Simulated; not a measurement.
Results of a calculation; reference values are marked as such.
Isoelectronic series with 10 electrons, each ion in its NIST ground configuration. Code: a radial shooting solver on a logarithmic mesh with Libxc functionals. Model: Dirac Kohn-Sham, PBE, spin-unpolarised, spherical densities, finite nucleus; Fermi nuclear charge, rms radius of each element as measured or else 0.836 A^(1/3) + 0.57 fm. Total energies (hartree) and mean radii <r> (bohr):

| ion | configuration | E (hartree) | 2p3/2 | 2p1/2 | 2s1/2 |
|---|---|---|---|---|---|
| Pb72+ | [Ne] | -13942.2463 | 0.06249 | 0.05395 | 0.06590 |
| Bi73+ | [Ne] | -14331.2077 | 0.06164 | 0.05298 | 0.06479 |
| Po74+ | [Ne] | -14727.3096 | 0.06082 | 0.05203 | 0.06371 |
| At75+ | [Ne] | -15130.8619 | 0.06001 | 0.05110 | 0.06264 |
| Rn76+ | [Ne] | -15541.4614 | 0.05922 | 0.05018 | 0.06160 |
| Fr77+ | [Ne] | -15959.9907 | 0.05846 | 0.04929 | 0.06058 |
| Ra78+ | [Ne] | -16386.2080 | 0.05771 | 0.04841 | 0.05958 |
| Ac79+ | [Ne] | -16820.5728 | 0.05697 | 0.04755 | 0.05860 |
| Th80+ | [Ne] | -17262.4604 | 0.05626 | 0.04670 | 0.05763 |
| Pa81+ | [Ne] | -17713.3000 | 0.05556 | 0.04586 | 0.05668 |
| U82+ | [Ne] | -18171.5989 | 0.05487 | 0.04504 | 0.05576 |
| Np83+ | [Ne] | -18639.6635 | 0.05420 | 0.04424 | 0.05484 |
| Pu84+ | [Ne] | -19115.2849 | 0.05354 | 0.04344 | 0.05394 |
| Am85+ | [Ne] | -19600.5863 | 0.05290 | 0.04266 | 0.05305 |
| Cm86+ | [Ne] | -20095.7429 | 0.05227 | 0.04189 | 0.05218 |
| Bk87+ | [Ne] | -20599.8714 | 0.05166 | 0.04113 | 0.05132 |
| Cf88+ | [Ne] | -21113.5117 | 0.05105 | 0.04038 | 0.05048 |
| Es89+ | [Ne] | -21637.2645 | 0.05046 | 0.03964 | 0.04965 |
| Fm90+ | [Ne] | -22171.0007 | 0.04988 | 0.03892 | 0.04883 |
| Md91+ | [Ne] | -22715.4820 | 0.04931 | 0.03820 | 0.04802 |
| No92+ | [Ne] | -23270.7768 | 0.04876 | 0.03749 | 0.04722 |
| Lr93+ | [Ne] | -23836.7029 | 0.04821 | 0.03678 | 0.04644 |
| Rf94+ | [Ne] | -24414.5322 | 0.04768 | 0.03609 | 0.04566 |

Timing: 23 timed runs behind this took 0.07 s of wall time each, on one thread (processor not recorded).
